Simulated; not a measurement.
Calculated with an electronic-structure code (gas phase, PBE0-D4/def2-TZVP geometries, no zero-point term in ΔE). CCSD(T)/CBS adds triple-zeta CCSD(T) − MP2 to the extrapolated MP2 energy (def2 sets, frozen cores). Functionals use def2-TZVPP. Each species was taken in one conformer, which may not be the lowest.

Consider the ligand exchange at the Si–C bond: `FC1=C([SiH3])N1` + `N[SiH](O)Cl` → `N[SiH](Cl)O[SiH3]` + `FC1=CN1`.

```json
{"species": "`FC1=C([SiH3])N1`", "BLYP energy (Eh)": "-522.62392"}
{"species": "`N[SiH](O)Cl`", "BLYP energy (Eh)": "-882.26066"}
{"species": "`N[SiH](Cl)O[SiH3]`", "BLYP energy (Eh)": "-1172.99201"}
{"species": "`FC1=CN1`", "BLYP energy (Eh)": "-231.91107"}
```

Question: Work out ΔE.

Answer: ΔE = (-1172.99201) + (-231.91107) − (-522.62392) − (-882.26066) = -0.01850 Eh = -48.6 kJ/mol. CCSD(T)/CBS gives -60.3 kJ/mol.

Question: What do rigid-rotor, harmonic-oscillator terms from PBE0-D4/def2-TZVP frequencies (298.15 K, 1 bar) make of the CCSD(T)/CBS value? (An estimate is asked.)

Answer: the program gave: ΔZPE = -0.1 kJ/mol, ΔH = -60.1 kJ/mol, ΔS = 10 J/(mol·K), ΔG = -63.1 kJ/mol. Modes under 50 cm⁻¹ make the entropy rough.

Largest T1 diagnostic among the species: 0.014.

From PBE to PBE0 (25 % exact exchange), in def2-TZVPP and without D4, ΔE moves by −8.7 kJ/mol. Leaving LDA and LC-ωPBE aside and taking each functional with its dispersion term where it has one, the values, not all of them listed here, spread over 26.9 kJ/mol, from BHLYP-D4 to revPBE-D4. At CCSD(T), def2-SVP lies +3.0 kJ/mol from the extrapolated value and def2-TZVPP +1.0 kJ/mol.

Wall times of runs on species here (6 to 11 atoms): revPBE-D4/def2-TZVPP single point (4 runs), 1 to 3 s each on 2 threads, plus one NVIDIA H100 GPU for one of the runs; PBE0-D4/def2-TZVP vibrational analysis (4 runs), 35 s to 3 min each on 2 threads, plus one NVIDIA H100 GPU for one of the runs. They ran on various AMD EPYC and Arm Neoverse processors (where recorded). Some hosts and some GPUs were shared, so the times are rough. The program was a development build.
